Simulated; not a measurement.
`[SiH3]C1=NC1` + `N=CF` → `F/C=N/[SiH3]` + `C1=NC1` at 400 K and 1 bar (ligand exchange at the Si–C bond).

Computed with an electronic-structure code on PBE0-D4/def2-TZVP structures; ΔE is electronic, products minus reactants. CCSD(T)/CBS is the MP2 limit (def2-TZVPP, def2-QZVPP) plus CCSD(T) − MP2 in def2-TZVPP, frozen cores. This one scheme is used for every species. Each species was taken in one conformer, which may not be the lowest.

```
       species  CCSD(T)/CBS energy (Eh)  H − E (kJ/mol)  S (J/(mol·K))
`[SiH3]C1=NC1`               -422.80550           186.0          332.2
        `N=CF`               -193.72220           103.2          262.4
`F/C=N/[SiH3]`               -484.01982           152.8          330.6
      `C1=NC1`               -132.51911           134.8          260.4
```

H − E and S are ideal-gas, rigid-rotor, harmonic terms from PBE0-D4/def2-TZVP, for one conformer and one mirror image of each species. 1 Eh = 2625.50 kJ/mol, R = 8.31446 J/(mol·K).

Problem. By hand: ΔE, ΔH, ΔS and ΔG.

Solution. ΔE = (-484.01982) + (-132.51911) − (-422.80550) − (-193.72220) = -0.01123 Eh = -29.5 kJ/mol. Δ(H − E) = 152.8 + 134.8 − 186.0 − 103.2 = -1.6, so ΔH = -31.1 kJ/mol. ΔS = 330.6 + 260.4 − 332.2 − 262.4 = -3.6 J/(mol·K). ΔG = -31.1 − 400 × (-3.6)/1000 = -29.7 kJ/mol.

Problem. By hand: the equilibrium constant, and the temperature at which ΔG would vanish if ΔH and ΔS stayed fixed.

Solution. log₁₀ K = −ΔG/(RT ln 10) = 3.9. ΔG = 0 at ΔH/ΔS = 8639 K, far beyond where these terms or the molecules hold.

The number of gas molecules stays the same, so ΔS is small and ΔH decides. A doubt of 5 kJ/mol in ΔE shifts log₁₀ K by 0.7 here. Other conformers and mirror images would add mixing entropy, several J/(mol·K) or more a flexible species. These are equilibria of isolated gas molecules and say nothing of rates. Largest T1 diagnostic: 0.014 (customary marks: 0.02 for closed shells, 0.045 for open ones).

Wall times of runs on species here (5 to 9 atoms): PBE0-D4/def2-TZVPP single point (4 runs), 0.75 to 1.7 s each; PBE0-D4/def2-TZVP relaxation (4 runs), 7 to 17 s each; MP2/def2-QZVPP single point (3 runs), 6 to 14 s each; CCSD(T)/def2-TZVPP single point (4 runs), 5.5 to 37 s each; PBE0-D4/def2-TZVP vibrational analysis (4 runs), 18 to 68 s each; CCSD(T)/def2-QZVPP single point, 5.7 min. They ran on 2 threads of various AMD EPYC, Arm Neoverse and Intel Xeon processors. The hosts were shared with other jobs. The program was a development build.
